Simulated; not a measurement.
Consider the substitution at a C–Al bond: `C=[CH][Al]([OH])[OH]` + `[CH3][Zn][NH2]` → `C=C[NH][Zn][CH3]` + `[OH][AlH][OH]`.

Program: an electronic-structure code. Geometries: PBE0-D4/def2-TZVP. ΔE: electronic, gas phase. CCSD(T)/CBS is the MP2 limit (def2-TZVPP, def2-QZVPP) plus CCSD(T) − MP2 in def2-TZVPP, frozen cores. This one scheme is used for every species. DFT in def2-TZVPP. B3LYP here is the variant with VWN-RPA as its local correlation; programs differ in this. Scalar relativity is left out up to krypton. Each species was taken in one conformer, which may not be the lowest.

```json
{"level": "r2SCAN-D4", "ΔE (kJ/mol)": "29.4", "difference from CCSD(T)/CBS": "-10.6"}
{"level": "B3LYP-D4", "ΔE (kJ/mol)": "29.2", "difference from CCSD(T)/CBS": "-10.8"}
{"level": "ωB97M-V", "ΔE (kJ/mol)": "34.4", "difference from CCSD(T)/CBS": "-5.6"}
{"level": "B2PLYP", "ΔE (kJ/mol)": "33.6", "difference from CCSD(T)/CBS": "-6.4"}
{"level": "PBE", "ΔE (kJ/mol)": "26.8", "difference from CCSD(T)/CBS": "-13.2"}
{"level": "CCSD/def2-TZVPP", "ΔE (kJ/mol)": "38.2", "difference from CCSD(T)/CBS": "-1.8"}
{"level": "HF/def2-QZVPP", "ΔE (kJ/mol)": "31.5", "difference from CCSD(T)/CBS": "-8.5"}
{"level": "MP2/def2-QZVPP", "ΔE (kJ/mol)": "38.5", "difference from CCSD(T)/CBS": "-1.5"}
{"level": "HF/CBS(def2)", "ΔE (kJ/mol)": "31.5", "difference from CCSD(T)/CBS": "-8.5"}
{"level": "MP2/CBS(def2)", "ΔE (kJ/mol)": "39.6", "difference from CCSD(T)/CBS": "-0.4"}
{"level": "CCSD(T)/CBS", "ΔE (kJ/mol)": "40.0", "difference from CCSD(T)/CBS": "0"}
```

Largest T1 diagnostic among the species: 0.014.

In def2-TZVPP, CCSD(T) changes the Hartree–Fock value by +5.8 kJ/mol (the triples alone add −0.7 kJ/mol) and MP2 changes it by +5.5 kJ/mol.

CCSD(T)/CBS has its own doubt, a few kJ/mol, so smaller differences from it don't rank the levels.

Wall times of runs on species here (6 to 12 atoms): PBE0-D4/def2-TZVPP single point (4 runs), 0.45 to 3.6 s each; r2SCAN-D4/def2-TZVPP single point (4 runs), 0.75 to 5.5 s each; wB97M-V/def2-TZVPP single point (4 runs), 1.4 to 15 s each; PBE0-D4/def2-TZVP relaxation (4 runs), 2.6 to 32 s each; CCSD(T)/def2-QZVPP single point, 23 s; CCSD(T)/def2-TZVPP single point (2 runs), 2.7 s to 1.9 min each. They ran on 4 threads of various Arm Neoverse and Intel Xeon processors. The hosts were shared, and the program was a development build.
